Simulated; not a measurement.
`B[SiH](C)B[SiH3]` and `B[SiH](C)[SiH3]` differ in one atom or group.

PBE0-D4/def2-TZVP geometries, multiplicity 1. Each molecule was computed in one conformer, which needn't be the lowest.

```tsv
property	`B[SiH](C)B[SiH3]`
HOMO energy (PBE0/def2-TZVPP) / eV	-7.44
size of the dipole moment (ωB97M-V/def2-TZVPP) / D	0.68
LUMO energy (PBE/def2-TZVPP) / eV	-4.05
HOMO–LUMO gap (PBE0/def2-TZVPP) / eV	4.29
HOMO–LUMO gap (ωB97M-V/def2-TZVPP) / eV	8.28
HOMO energy (PBE/def2-TZVPP) / eV	-6.38
```

(1) Give the same properties after the change, and the shifts. (Estimate.)

Results:

(1) The program gave:
```
                                          property  `B[SiH](C)[SiH3]`  shift
                HOMO energy (PBE0/def2-TZVPP) / eV              -7.61  -0.17
size of the dipole moment (ωB97M-V/def2-TZVPP) / D               1.02   0.34
                 LUMO energy (PBE/def2-TZVPP) / eV              -3.28   0.77
              HOMO–LUMO gap (PBE0/def2-TZVPP) / eV               5.26   0.97
           HOMO–LUMO gap (ωB97M-V/def2-TZVPP) / eV               9.15   0.87
                 HOMO energy (PBE/def2-TZVPP) / eV              -6.55  -0.17
```

With PBE0 the HOMO falls by 0.17 eV and the LUMO rises by 0.80 eV, so the gap widens by about 0.97 eV. PBE moves the HOMO by -0.17 eV and ωB97M-V by -0.13 eV. Dipoles are sizes alone; their direction can turn.

Wall times of runs on species here (13 to 15 atoms): PBE0-D4/def2-TZVPP single point (2 runs), 3.1 to 3.3 s each; B97M-V/def2-TZVPP single point, 11 s; PBE0-D4/def2-TZVP relaxation (2 runs), 26 to 83 s each; PBE0-D4/def2-TZVP vibrational analysis, 2.6 min. They ran on 4 threads of Arm Neoverse V1 or Intel Xeon Platinum 8488C. The hosts were shared, so the times are rough. The program was a development build.
